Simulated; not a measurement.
Kinetic energies: the exact non-interacting value of the Kohn-Sham orbitals and orbital-free approximations, in hartree. Species: Sb4+ [Kr] 4d10 5s1; In2+ [Kr] 4d10 5s1; Mg8+ [He] 2s2; Sn3+ [Kr] 4d10 5s1; P [Ne] 3s2 3p3. All-electron calculation, non-relativistic Kohn-Sham, LDA (Slater exchange, Perdew-Wang correlation), spin-polarised, spherical densities, point nucleus. Program: a radial shooting solver on a logarithmic mesh with Libxc functionals. Every spin shell is full or empty, so the densities are truly spherical. Functionals are evaluated on that one density, not self-consistently.

[
 {"functional": "exact", "Sb4+": "6303.56", "In2+": "5733.10", "Mg8+": "160.912", "Sn3+": "6014.69", "P": "339.244"},
 {"functional": "Thomas-Fermi", "Sb4+": "5971.7", "In2+": "5428.0", "Mg8+": "143.34", "Sn3+": "5696.4", "P": "314.19"},
 {"functional": "von Weizsacker", "Sb4+": "2602.1", "In2+": "2396.2", "Mg8+": "141.63", "Sn3+": "2498.0", "P": "209.53"},
 {"functional": "TF + vW", "Sb4+": "8573.8", "In2+": "7824.2", "Mg8+": "284.97", "Sn3+": "8194.5", "P": "523.71"},
 {"functional": "TF + vW/9", "Sb4+": "6260.8", "In2+": "5694.3", "Mg8+": "159.08", "Sn3+": "5974.0", "P": "337.47"},
 {"functional": "LC94", "Sb4+": "6307.7", "In2+": "5737.0", "Mg8+": "159.16", "Sn3+": "6018.8", "P": "339.80"},
 {"functional": "APBEK", "Sb4+": "6310.9", "In2+": "5740.2", "Mg8+": "159.21", "Sn3+": "6021.9", "P": "340.24"},
 {"functional": "revAPBEK", "Sb4+": "6322.0", "In2+": "5750.5", "Mg8+": "160.43", "Sn3+": "6032.6", "P": "341.50"},
 {"functional": "Thakkar", "Sb4+": "6266.9", "In2+": "5700.7", "Mg8+": "159.44", "Sn3+": "5980.2", "P": "339.15"},
 {"functional": "Pearson", "Sb4+": "6245.7", "In2+": "5680.1", "Mg8+": "152.68", "Sn3+": "5959.4", "P": "333.79"},
 {"functional": "PG1", "Sb4+": "7246.2", "In2+": "6603.3", "Mg8+": "228.82", "Sn3+": "6920.8", "P": "425.19"},
 {"functional": "Ernzerhof", "Sb4+": "6278.3", "In2+": "5710.4", "Mg8+": "162.18", "Sn3+": "5990.8", "P": "339.65"}
]

Timing: 5 timed runs behind this took 0.06 to 0.19 s of wall time each (median 0.18 s), on one thread (processor not recorded).
